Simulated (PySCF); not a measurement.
SMILES C[CH](C)[AlH][N](C)C (C5H14AlN) (GFN2-xTB optimised geometry):

```
21

Al    -0.353    -0.701     0.000
H     -1.082    -2.061    -0.008
N     -1.425     0.743     0.000
C     -2.861     0.596    -0.150
C     -1.019     2.128     0.147
H     -3.397     0.995     0.719
H     -3.226     1.116    -1.044
H     -3.090    -0.469    -0.244
H     -1.300     2.722    -0.731
H     -1.483     2.586     1.029
H      0.065     2.167     0.264
C      1.668    -0.701     0.000
C      2.307    -0.021    -1.221
C      2.077    -2.181     0.067
H      2.086    -0.204     0.892
H      3.397    -0.040    -1.156
H      2.014    -0.528    -2.140
H      1.989     1.019    -1.296
H      1.658    -2.652     0.959
H      3.162    -2.297     0.093
H      1.698    -2.722    -0.801
```

Calculation: B3LYP/def2-SVP (PySCF).

Problem. What are the frontier orbital energies and the dipole moment?

Solution. HOMO-2 -8.49 eV, HOMO-1 -6.81 eV, HOMO -6.01 eV, LUMO -0.53 eV, LUMO+1 0.62 eV; dipole moment 1.05 D.

Meta-Löwdin charges at B3LYP/def2-SVP: Al1 0.65, H2 -0.17, N3 -0.40, C4 -0.17, C5 -0.17, H6 0.08, H7 0.08, H8 0.10, H9 0.08, H10 0.08, H11 0.09, C12 -0.30, C13 -0.27, C14 -0.27, H15 0.08, H16 0.08, H17 0.08, H18 0.08, H19 0.09, H20 0.08, H21 0.08.
